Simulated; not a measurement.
All-electron atom: Tb in [Xe] 4f9 6s2.

Method: Dirac Kohn-Sham, PBEsol, spin-unpolarised, spherical densities, finite nucleus; open shells fill j = l - 1/2 first; Fermi nuclear charge, rms radius 5.06 fm; computed with a radial shooting solver on a logarithmic mesh with Libxc functionals.

Energy parts (Ry):
total: -23428.1385
kinetic: 25616.3204
electron-nucleus: -57680.0145
Hartree: 9142.0723
exchange-correlation: -506.5167

Orbitals (lengths in bohr, moments of r in powers of bohr; <r^-3> diverges for s and p1/2):
orbital,occ.,eigenvalue (Ry),<r^4>,<r^-3>
1s1/2,2,-3805.308,1.065e-06,-
2s1/2,2,-630.4933,0.0001677,-
2p1/2,2,-599.2737,0.0001034,-
2p3/2,4,-544.4359,0.0001371,10440
3s1/2,2,-139.8004,0.006478,-
3p1/2,2,-126.2062,0.005868,-
3p3/2,4,-114.8879,0.007243,2229
3d3/2,4,-91.42706,0.005201,375.9
3d5/2,6,-88.95668,0.005551,332.8
4s1/2,2,-27.65726,0.1600,-
4p1/2,2,-22.33108,0.1817,-
4p3/2,4,-19.80721,0.2248,497.5
4d3/2,4,-11.02995,0.3221,71.22
4d5/2,6,-10.57422,0.3453,62.09
4f5/2,6,-0.24780,5.236,8.403
4f7/2,3,-0.19036,6.523,8.031
5s1/2,2,-3.48257,5.920,-
5p1/2,2,-2.05230,10.47,-
5p3/2,4,-1.73001,13.95,62.22
6s1/2,2,-0.27350,611.9,-

The highest occupied level is 4f7/2 at -2.590 eV. For comparison, the ionisation energy in NIST's Atomic Spectra Database is 5.864 eV (measured). In exact Kohn-Sham theory the highest level is minus the ionisation energy, but local and semilocal functionals leave it too shallow, through self-interaction and a potential that decays too fast; potentials with the right tail come closer. The electron density at the nucleus is 6.858e+05 e/bohr^3. Summed over all electrons, <r^2> = 79.14 bohr^2, which gives a Langevin (diamagnetic) susceptibility term of -62.7 x 10^-6 cm^3/mol. The density falls to 0.001 e/bohr^3 at r = 5.19 bohr.

Beside tabulated values, note that spin-unpolarised runs miss the spin-polarisation part of the exchange energy of open shells.

The calculation behind this took 0.22 s (wall time) on one thread (processor not recorded).
